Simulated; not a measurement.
cis-Cr(acnac)2 (C₁₀H₁₆CrN₂O₂), relaxed as a quintet with UKS PBE-D4/def2-SVP, starting from the GFN2-xTB geometry. Force threshold 0.03 eV/Å.

Another isomer (quintet) lies 0.13 eV lower at PBE0-D4/def2-TZVP; other spin states weren't run for this one.

Start:

Cartesian coordinates in Å:
```
C -2.143 1.602 1.311
C -3.403 2.436 1.203
C -1.591 1.379 2.571
C -0.435 0.630 2.817
C 0.035 0.483 4.244
C 0.219 -0.487 -2.931
C -0.315 -0.282 -4.333
C 1.370 -1.253 -2.756
C 1.972 -1.522 -1.522
C 3.220 -2.371 -1.502
Cr -0.091 0.054 -0.077
N 0.265 0.045 1.866
N 1.507 -1.069 -0.375
O -1.663 1.151 0.228
O -0.427 0.062 -1.989
H -3.747 2.775 2.174
H -3.209 3.297 0.566
H -4.184 1.845 0.727
H -2.089 1.816 3.423
H -0.614 1.011 4.935
H 1.046 0.877 4.345
H 0.056 -0.571 4.521
H 1.065 -0.446 2.264
H 0.279 -0.810 -5.072
H -1.346 -0.629 -4.379
H -0.318 0.782 -4.564
H 1.834 -1.672 -3.635
H 3.492 -2.707 -2.498
H 3.067 -3.244 -0.868
H 4.052 -1.798 -1.090
H 2.097 -1.382 0.396
```

```tsv
step	energy (eV)	largest force component (eV/Å)	SCF passes
1	-46086.8687	0.970	26
2	-46087.0501	0.298	24
3	-46087.0690	0.041	24
4	-46087.0693	0.046	18
5	-46087.0694	0.010	17
```

Force components are those of the run's own axes.

End:

```xyz
31

C    -2.158    1.615    1.329
C    -3.413    2.442    1.167
C    -1.616    1.401    2.611
C    -0.445    0.642    2.870
C     0.021    0.497    4.303
C     0.226   -0.497   -2.955
C    -0.347   -0.263   -4.334
C     1.390   -1.275   -2.799
C     2.008   -1.551   -1.552
C     3.262   -2.400   -1.538
Cr   -0.067    0.040   -0.057
N     0.266    0.048    1.910
N     1.540   -1.094   -0.390
O    -1.662    1.152    0.236
O    -0.421    0.056   -1.991
H    -3.809    2.818    2.129
H    -3.204    3.302    0.497
H    -4.193    1.835    0.663
H    -2.131    1.850    3.471
H    -0.635    1.032    5.014
H     1.053    0.893    4.418
H     0.048   -0.574    4.596
H     1.077   -0.453    2.295
H     0.225   -0.772   -5.132
H    -1.401   -0.609   -4.360
H    -0.372    0.827   -4.543
H     1.853   -1.697   -3.700
H     3.545   -2.746   -2.548
H     3.120   -3.292   -0.892
H     4.115   -1.825   -1.118
H     2.124   -1.400    0.400
```

By distances, no bond broke or formed. The bond that changes most is Cr11–O15, from 1.94 to 1.97 Å (atoms count from 1).

No frequencies were taken in this run, so the end may be a saddle point.

It took 12 s on 2 threads of AMD EPYC 7R13 on a shared host and a share (18 GiB) of an NVIDIA H100 80GB HBM3, peak host memory 1 GiB.
